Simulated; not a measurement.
C₃H₄CuFN₂⁺, that is Cu(IH)F with one electron fewer. The state is a doublet with charge 1. Geometry PBE0-D4/def2-SVP.

```xyz
11

Cu   -0.774   -2.489    0.228
C    -0.196   -0.630    0.058
N    -0.756    0.463    0.606
C    -0.078    1.607    0.269
C     0.955    1.213   -0.527
N     0.853   -0.151   -0.634
H    -1.581    0.446    1.198
H    -0.375    2.594    0.614
H     1.738    1.787   -1.015
H     1.494   -0.728   -1.172
F    -1.279   -4.112    0.377
```

(1) Estimate the α-spin orbital energies around the gap (eV) with PBE-D4/def2-TZVP, PBE0-D4/def2-TZVP.

Answers

(1) 
| orbital | PBE-D4/def2-TZVP | PBE0-D4/def2-TZVP |
| --- | --- | --- |
| HOMO−5 | -12.76 | -15.35 |
| HOMO−4 | -12.72 | -15.21 |
| HOMO−3 | -12.70 | -14.71 |
| HOMO−2 | -11.96 | -14.39 |
| HOMO−1 | -11.80 | -14.37 |
| HOMO | -11.66 | -12.43 |
| LUMO | -6.76 | -5.73 |
| LUMO+1 | -6.08 | -5.00 |
| LUMO+2 | -5.29 | -4.45 |
| LUMO+3 | -4.71 | -4.24 |
| LUMO+4 | -4.21 | -3.29 |
| LUMO+5 | -3.18 | -2.27 |
| β HOMO | -11.44 | -12.42 |
| β LUMO | -11.25 | -10.25 |

Wall time of the runs with 11 atoms in the input: PBE-D4/def2-TZVP single point, 24 s; PBE0-D4/def2-TZVP single point, 35 s. They ran on 2 threads of AMD EPYC 7R13. The times give a sense of scale, and aren't a controlled comparison. The hosts were shared, and the program was a development build.
